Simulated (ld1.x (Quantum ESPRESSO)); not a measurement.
**How hard is this plutonium TM potential?**

Pu, norm-conserving Troullier–Martins (Kleinman–Bylander form), made with ld1.x (Quantum ESPRESSO) 7.5 (PBE, scalar-relativistic). Core [Xe] 4f14 5d10, reference 5f6 6s2 6p6 6d1 7s1 7p0. Waves: 6s (bound): rc 2.10 bohr; 6p (bound): rc 2.50 bohr; 5f (bound): rc 1.70 bohr; 6d (bound): rc 2.50 bohr. Local part: the d channel. Core correction: a·sin(br)/r model core inside 1.55 bohr.

Occupied shells without a wave of their own: 7s. They enter only through the test configuration that unscreens the potential, and ld1.x also counts them in the model core charge.

The pseudo-atom Hamiltonian at the reference potential is diagonalised in spherical Bessel functions j_l(qr) that vanish at 20 bohr, with q² up to the cutoff. All-electron valence levels (Ry): 6s -3.5655, 7s -0.2713, 6p -1.6113, 7p -0.0703, 5f -0.1120, 6d -0.0814.

Problem. How do the lowest levels (Ry) of each channel move with the cutoff, and are there ghosts?

Solution.

```csv
cutoff (Ry),s #1,s #2,s #3,p #1,p #2,p #3,f #1,f #2,d #1,d #2,Σ f·Δε (mRy)
8,-3.4134,-0.3014,-0.0135,-1.5967,-0.0701,0.0453,0.0829,0.1971,-0.0779,0.0450,1569.1
18,-3.5541,-0.3045,-0.0139,-1.6094,-0.0713,0.0447,0.0829,0.1969,-0.0812,0.0444,1205.1
35,-3.5626,-0.3049,-0.0139,-1.6113,-0.0714,0.0446,0.0829,0.1962,-0.0814,0.0444,1175.7
55,-3.5652,-0.3050,-0.0139,-1.6113,-0.0714,0.0446,0.0814,0.1280,-0.0814,0.0444,1161.3
90,-3.5654,-0.3050,-0.0139,-1.6113,-0.0714,0.0446,-0.1078,0.0834,-0.0814,0.0444,25.6
140,-3.5655,-0.3050,-0.0139,-1.6113,-0.0714,0.0446,-0.1119,0.0834,-0.0814,0.0444,0.5
400,-3.5655,-0.3050,-0.0139,-1.6113,-0.0714,0.0446,-0.1120,0.0834,-0.0814,0.0444,0.0
```

Result: no extra level below or beside the all-electron valence levels (s, p, f, d tested); 10 mRy is reached at 100 Ry and 1 mRy at 110 Ry.

The potential misses its own reference levels by up to 0.5 eV. ld1.x takes every shell without a wave as core, so the model core holds the 7s electrons as well and exchange and correlation see them twice. This cancels in the reference configuration, but the file is broken for other ones, and its errors say nothing about a proper core correction. Its largest configuration-test error is -2145 meV.

Run time: the run behind this took 4.4 s of wall time on one thread (processor not recorded).
